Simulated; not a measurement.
Species: the argon ion Ar+. Configuration: [Ne] 3s2 3p4.5 3d0.5 (fractional occupations, a model configuration). All-electron calculation, Dirac Kohn-Sham, B86b exchange with PBE correlation, spin-unpolarised, spherical densities, finite nucleus; open shells fill j = l - 1/2 first; Fermi nuclear charge, rms radius 3.4274 fm. Program: a radial shooting solver on a logarithmic mesh with Libxc functionals.

Spin-orbit splittings of the eigenvalues, e(l+1/2) - e(l-1/2), with zeta = 2 splitting/(2l+1) and mean radii in bohr:

[
 {"shell": "2p", "occ.": "6", "splitting (eV)": "2.240", "zeta (eV)": "1.494", "<r> j=l-1/2": "0.3746", "<r> j=l+1/2": "0.3770"},
 {"shell": "3p", "occ.": "4.5", "splitting (eV)": "0.2051", "zeta (eV)": "0.1367", "<r> j=l-1/2": "1.525", "<r> j=l+1/2": "1.533"},
 {"shell": "3d", "occ.": "0.5", "splitting (eV)": "0.006190", "zeta (eV)": "0.002476", "<r> j=l-1/2": "2.863", "<r> j=l+1/2": "2.867"},
 {"shell": "4p", "occ.": "0", "splitting (eV)": "0.01693", "zeta (eV)": "0.01128", "<r> j=l-1/2": "5.336", "<r> j=l+1/2": "5.354"}
]

Timing: the run behind this took 0.12 s (wall time) on one thread (processor not recorded).
